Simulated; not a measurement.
Isoelectronic series with 16 electrons, each ion in its NIST ground configuration. Method: scalar-relativistic Kohn-Sham, PBEsol, spin-polarised, spherical densities, finite nucleus; open shells are filled with parallel spins first (spin-orbit coupling, left out, can overturn this in heavy ions); Fermi nuclear charge, rms radius of each element as measured or else 0.836 A^(1/3) + 0.57 fm; computed with a radial shooting solver on a logarithmic mesh with Libxc functionals. Total energies (hartree) and orbital eigenvalues (eV):

ion    configuration  E (hartree)    3p down      3p up    3s down
S       [Ne] 3s2 3p4   -398.43605    -5.9647    -7.6461   -16.0802
Sc5+    [Ne] 3s2 3p4   -755.44302  -101.1417  -104.6190  -123.6697
Fe10+   [Ne] 3s2 3p4  -1232.49765  -276.2959  -281.4195  -312.0855
Ga15+   [Ne] 3s2 3p4  -1831.13217  -529.0926  -535.8332  -579.5857
Kr20+   [Ne] 3s2 3p4  -2553.54974  -859.5685  -867.9204  -927.0133
Nb25+   [Ne] 3s2 3p4  -3402.51930  -1268.327  -1278.293  -1355.999
Pd30+   [Ne] 3s2 3p4  -4381.39763  -1756.271  -1767.859  -1868.738
Sb35+   [Ne] 3s2 3p4  -5494.20033  -2324.533  -2337.755  -2467.977
Ba40+   [Ne] 3s2 3p4   -6745.6762  -2974.456  -2989.327  -3157.058
Pm45+   [Ne] 3s2 3p4   -8141.4351  -3707.592  -3724.127  -3940.016
Dy50+   [Ne] 3s2 3p4   -9688.0313  -4525.701  -4543.920  -4821.669
Lu55+   [Ne] 3s2 3p4  -11393.3118  -5430.763  -5450.689  -5807.840
Os60+   [Ne] 3s2 3p4  -13266.5722  -6424.985  -6446.644  -6905.545
Tl65+   [Ne] 3s2 3p4  -15318.7743  -7510.823  -7534.244  -8123.220
Rn70+   [Ne] 3s2 3p4  -17562.7945  -8690.995  -8716.213  -9471.007
Pa75+   [Ne] 3s2 3p4  -20015.4310  -9968.479  -9995.534  -10961.94
Cm80+   [Ne] 3s2 3p4  -22695.4349  -11346.58  -11375.52  -12611.34
Md85+   [Ne] 3s2 3p4  -25627.6311  -12828.90  -12859.78  -14439.20
Sg90+   [Ne] 3s2 3p4  -28842.3808  -14419.41  -14452.30  -16470.54

Run times: 19 timed runs behind this needed 0.14 to 0.17 s of wall time each (median 0.16 s), on one thread (processor not recorded).
